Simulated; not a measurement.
Al(SeMe2)Me3 (C₅H₁₅AlSe). The state is a singlet with charge 0. Geometry PBE-D4/def2-SVP.

```csv
atom,x (Å),y (Å),z (Å)
Al1,1.068,0.254,0.232
Se2,-1.316,0.792,-0.798
C3,-2.439,0.347,0.746
C4,-1.582,-0.864,-1.811
H5,-2.102,-0.610,1.184
H6,-3.499,0.298,0.435
H7,-2.299,1.162,1.481
H8,-1.279,-1.730,-1.194
H9,-2.640,-0.945,-2.123
H10,-0.929,-0.795,-2.701
C11,0.701,-1.452,1.201
H12,1.664,-1.863,1.582
H13,0.263,-2.257,0.571
H14,0.049,-1.331,2.093
C15,1.284,1.895,1.338
H16,2.257,1.866,1.877
H17,0.503,2.005,2.123
H18,1.287,2.831,0.738
C19,2.076,0.122,-1.482
H20,3.158,-0.031,-1.271
H21,2.010,1.041,-2.104
H22,1.763,-0.736,-2.115
```

Task: Estimate the orbital energies around the gap (eV) with HF/STO-3G, LDA (SPW92)/def2-TZVP, PBE-D4/def2-SVP, PBE0-D4/def2-SVP, PBE0-D4/def2-TZVP.

Result: 
```tsv
orbital	HF/STO-3G	LDA (SPW92)/def2-TZVP	PBE-D4/def2-SVP	PBE0-D4/def2-SVP	PBE0-D4/def2-TZVP
HOMO−13	-15.51	-10.86	-10.75	-12.35	-12.35
HOMO−12	-15.42	-10.57	-10.48	-12.12	-12.14
HOMO−11	-12.66	-9.39	-9.29	-10.65	-10.60
HOMO−10	-12.59	-9.12	-8.94	-10.41	-10.44
HOMO−9	-12.54	-8.95	-8.75	-10.28	-10.36
HOMO−8	-12.46	-8.91	-8.70	-10.23	-10.30
HOMO−7	-12.43	-8.85	-8.64	-10.16	-10.22
HOMO−6	-12.24	-8.62	-8.43	-9.93	-10.01
HOMO−5	-12.20	-8.60	-8.40	-9.91	-9.99
HOMO−4	-12.17	-8.51	-8.32	-9.83	-9.92
HOMO−3	-10.50	-8.11	-7.92	-9.24	-9.26
HOMO−2	-8.41	-6.26	-6.07	-7.29	-7.32
HOMO−1	-7.99	-5.83	-5.58	-6.89	-6.95
HOMO	-7.95	-5.81	-5.56	-6.87	-6.93
LUMO	8.59	-1.46	-1.06	-0.15	-0.37
LUMO+1	9.95	-0.77	-0.24	0.72	0.35
LUMO+2	11.66	-0.36	0.33	1.17	0.68
LUMO+3	13.42	0.21	0.85	1.68	1.24
LUMO+4	16.89	0.74	1.39	2.27	1.77
LUMO+5	17.16	0.89	1.55	2.45	1.92
```

Timing: 5 timed runs behind this (inputs of 22 atoms) took 14 to 18 s of wall time each (median 15 s), on one NVIDIA H100 GPU, with 2 threads of AMD EPYC 7R13. Among them: PBE-D4/def2-SVP single point, 14 s; PBE0-D4/def2-SVP single point, 16 s; PBE0-D4/def2-TZVP single point, 18 s. This isn't a like-for-like benchmark. The hosts and some GPUs were shared, so the times are rough. The program was a development build.
